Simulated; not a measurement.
Born–Oppenheimer molecular dynamics of ClH3Sn (5 atoms, charge 0, multiplicity 1). It starts from a relaxed structure.

Method: RKS PBE-D4/def2-SVP.

```
ensemble                      : NVE (velocity Verlet)
time step                     : 1 fs
steps asked                   : 166
starting velocities drawn for : 3000 K
masses                        : H 2.014 u
seed                          : 91784
```

Frames 2 fs apart, positions in Å, forces in eV/Å.

Velocities at 30.0 fs (Å/ps):

```
Sn -0.03 -1.35 0.44
H 31.50 2.07 10.84
H 18.88 -2.29 12.75
Cl -2.43 7.36 -1.92
H -5.54 -49.53 -15.74
```

```xyz
5
Properties=species:S:1:pos:R:3:forces:R:3 time_fs=30.0 energy_less_start_eV=0.580 T=1510
Sn 0.035 -0.009 0.021 -0.27 -2.41 -1.93
H -0.279 -0.244 1.622 0.14 0.10 1.19
H 1.626 -0.426 -0.703 -0.63 0.53 0.48
Cl -1.097 1.819 -0.763 -0.24 1.75 -0.31
H -1.235 -1.016 -0.842 1.00 0.03 0.58
5
Properties=species:S:1:pos:R:3:forces:R:3 time_fs=32.0 energy_less_start_eV=0.557 T=1572
Sn 0.035 -0.012 0.021 -0.51 -2.50 -1.93
H -0.215 -0.239 1.654 0.12 0.14 0.86
H 1.657 -0.425 -0.673 -0.76 0.56 0.45
Cl -1.102 1.835 -0.767 -0.08 1.33 -0.19
H -1.236 -1.113 -0.868 1.23 0.47 0.81
5
Properties=species:S:1:pos:R:3:forces:R:3 time_fs=34.0 energy_less_start_eV=0.516 T=1677
Sn 0.034 -0.016 0.021 -0.69 -2.45 -1.50
H -0.148 -0.231 1.703 0.10 0.21 0.30
H 1.674 -0.414 -0.635 -0.75 0.55 0.35
Cl -1.107 1.852 -0.771 0.06 0.93 -0.07
H -1.214 -1.202 -0.877 1.29 0.76 0.92
5
Properties=species:S:1:pos:R:3:forces:R:3 time_fs=36.0 energy_less_start_eV=0.458 T=1826
Sn 0.034 -0.021 0.021 -0.85 -2.28 -0.90
H -0.080 -0.219 1.757 0.04 0.27 -0.29
H 1.677 -0.392 -0.590 -0.59 0.51 0.21
Cl -1.112 1.870 -0.775 0.19 0.56 0.04
H -1.167 -1.277 -0.870 1.21 0.95 0.95
5
Properties=species:S:1:pos:R:3:forces:R:3 time_fs=38.0 energy_less_start_eV=0.390 T=2003
Sn 0.033 -0.026 0.020 -0.98 -1.98 -0.30
H -0.011 -0.202 1.806 -0.07 0.29 -0.74
H 1.668 -0.360 -0.540 -0.30 0.45 0.02
Cl -1.117 1.888 -0.779 0.30 0.21 0.13
H -1.096 -1.333 -0.844 1.05 1.03 0.89
5
Properties=species:S:1:pos:R:3:forces:R:3 time_fs=40.0 energy_less_start_eV=0.318 T=2186
Sn 0.032 -0.033 0.019 -1.06 -1.53 0.26
H 0.057 -0.180 1.841 -0.19 0.28 -1.03
H 1.654 -0.320 -0.491 0.09 0.38 -0.19
Cl -1.122 1.907 -0.783 0.39 -0.10 0.21
H -1.006 -1.370 -0.801 0.77 0.97 0.75
5
Properties=species:S:1:pos:R:3:forces:R:3 time_fs=42.0 energy_less_start_eV=0.264 T=2325
Sn 0.030 -0.039 0.018 -0.99 -0.87 0.77
H 0.121 -0.152 1.857 -0.33 0.26 -1.14
H 1.642 -0.272 -0.445 0.50 0.33 -0.38
Cl -1.126 1.926 -0.787 0.47 -0.39 0.28
H -0.901 -1.388 -0.745 0.34 0.68 0.48
5
Properties=species:S:1:pos:R:3:forces:R:3 time_fs=44.0 energy_less_start_eV=0.258 T=2339
Sn 0.029 -0.046 0.017 -0.63 0.04 1.21
H 0.178 -0.119 1.851 -0.45 0.22 -1.09
H 1.639 -0.218 -0.406 0.77 0.31 -0.51
Cl -1.129 1.944 -0.791 0.52 -0.65 0.33
H -0.790 -1.394 -0.679 -0.22 0.07 0.06
5
Properties=species:S:1:pos:R:3:forces:R:3 time_fs=46.0 energy_less_start_eV=0.320 T=2179
Sn 0.027 -0.053 0.017 0.02 1.18 1.49
H 0.228 -0.082 1.823 -0.54 0.18 -0.87
H 1.651 -0.158 -0.377 0.77 0.33 -0.56
Cl -1.132 1.962 -0.794 0.56 -0.88 0.38
H -0.683 -1.399 -0.612 -0.81 -0.80 -0.43
5
Properties=species:S:1:pos:R:3:forces:R:3 time_fs=48.0 energy_less_start_eV=0.413 T=1943
Sn 0.025 -0.059 0.018 0.73 2.19 1.41
H 0.267 -0.041 1.780 -0.59 0.15 -0.48
H 1.677 -0.092 -0.358 0.47 0.32 -0.55
Cl -1.135 1.979 -0.797 0.59 -1.09 0.41
H -0.592 -1.419 -0.553 -1.19 -1.57 -0.79
5
Properties=species:S:1:pos:R:3:forces:R:3 time_fs=50.0 energy_less_start_eV=0.461 T=1820
Sn 0.023 -0.065 0.018 1.16 2.52 0.80
H 0.294 0.002 1.727 -0.59 0.13 0.08
H 1.712 -0.020 -0.350 0.01 0.25 -0.50
Cl -1.136 1.994 -0.799 0.59 -1.26 0.43
H -0.523 -1.468 -0.509 -1.17 -1.65 -0.82
5
Properties=species:S:1:pos:R:3:forces:R:3 time_fs=52.0 energy_less_start_eV=0.473 T=1784
Sn 0.022 -0.070 0.019 1.25 2.07 -0.17
H 0.311 0.048 1.677 -0.54 0.13 0.72
H 1.747 0.057 -0.352 -0.45 0.12 -0.44
Cl -1.137 2.009 -0.801 0.58 -1.39 0.44
H -0.475 -1.549 -0.480 -0.84 -0.94 -0.56
```

Of the whole run (166 fs, mean temperature of the second half 1540 K): The conserved energy stayed within 1.1 meV per atom of its start (net change 0.65 meV per atom), so the integration is sound. Over the second half the temperature averaged 0.51 of the 3000 K drawn at the start: a run that starts near a minimum puts about half its kinetic energy into the potential. A run of 0.17 ps of so small a system gives no equilibrium averages.

The run took 2.8 min on 1 thread of Arm Neoverse V2 (shared host), peak memory 0.095 GiB.
